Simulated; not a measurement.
`[CH3][Ge]([CH3])([OH])[OH]`. Charge 0, multiplicity 1.

```csv
atom,x (Å),y (Å),z (Å)
C1,-0.9160,0.0010,1.5481
Ge2,-0.0905,-0.2104,-0.1908
C3,1.3484,1.0063,-0.6368
O4,-1.4555,-0.0716,-1.3327
O5,0.6400,-1.8273,-0.3867
H6,-1.7249,-0.7218,1.6633
H7,-0.1821,-0.1568,2.3394
H8,-1.3339,1.0041,1.6454
H9,1.7441,0.7640,-1.6240
H10,2.1563,0.9145,0.0904
H11,0.9883,2.0358,-0.6406
H12,-1.1864,-0.2017,-2.2447
H13,0.0121,-2.5360,-0.2301
```

(1) List the harmonic frequencies (cm⁻¹, unscaled) at PBE0-D4/def2-TZVP. (An estimate is asked.)

(2) Is this a minimum?

(3) Give the ideal-gas thermochemistry at 298.15 K and 1 bar (rigid rotor, harmonic oscillator; point group C2, symmetry number 2).

Results:

(1) Computed: 96, 104, 158, 184, 193, 212, 221, 235, 327, 595, 637, 699, 700, 740, 768, 818, 835, 911, 919, 1264, 1268, 1447, 1448, 1454, 1458, 3065, 3066, 3157, 3157, 3160, 3161, 3896, 3898.

(2) Yes, all 33 modes are real.

(3) Zero-point energy 264.7 kJ/mol; H(298) − E = 291.0 kJ/mol; entropy 375.8 J/(mol·K), of which translation 170.2, rotation 106.1, vibration 99.5; G(298) − E = 178.9 kJ/mol. Modes under 100 cm⁻¹ are hindered rotations or soft bends, so the harmonic entropy is rough.

Wall times of runs on this molecule (13 atoms): PBE0-D4/def2-TZVP relaxation, 23 s; PBE0-D4/def2-TZVP vibrational analysis, 2.3 min. They ran on 4 threads of Intel Xeon 6975P-C. The hosts were shared with other jobs. The program was a development build.
